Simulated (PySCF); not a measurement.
Gas-phase reaction: 4 CH3GeH3 + C4H8 (1-butene) = 4 GeH3 + 4 C2H5

Method: PySCF energies plus ideal-gas RRHO corrections (1 bar). S°(298 K) at PBE0/def2-TZVP differs from the NASA 1993 table for C4H8 (1-butene) (-15 J/mol/K), C2H5 (+9 J/mol/K); whether the harmonic model or the table's entry is off was not settled. † marks an energy on the PBE0/def2-TZVP geometry and frequencies; other levels use their own. MP2 and CCSD(T) freeze the core. 6-31G* has spherical d functions here. Open shells (unrestricted): GeH3 (multiplicity 2), C2H5 (multiplicity 2); the rest are closed-shell singlets. Ge: all electrons, no relativistic terms. GeH3: computed as isolated molecules; such fragments, hydroxides, amides, oligomers or adducts are transient or little studied in the gas. MP2 isn't extrapolated to the basis-set limit; its ΔH°(298 K) is 1193.7 kJ in def2-SVP and 1272.9 kJ in def2-TZVPP. CCSD(T) isn't extrapolated to the basis-set limit. The harmonic model lacks anharmonicity and excited electronic states, which grow with temperature; levels with a mode under 35 cm⁻¹ are left out. Internal rotation in CH3GeH3, C4H8 (1-butene), C2H5 is treated as a harmonic vibration of one conformer, which makes the entropy rough.

```tsv
level	ΔE electronic, kJ	ΔH°(298 K), kJ	ΔS°(298 K), J/K	ΔG°(1400 K), kJ
CCSD(T)/def2-SVP†	1204	1151	574	355
HF/6-31G*	835	777	568	-16
MP2/def2-TZVPP†	1327	1273	574	478
PBE0/def2-QZVP†	1189	1135	574	340
LDA/def2-TZVP†	1410	1356	574	561
```
ΔH° is lowest at HF/6-31G* and highest at LDA/def2-TZVP†. No reference value is set beside these.
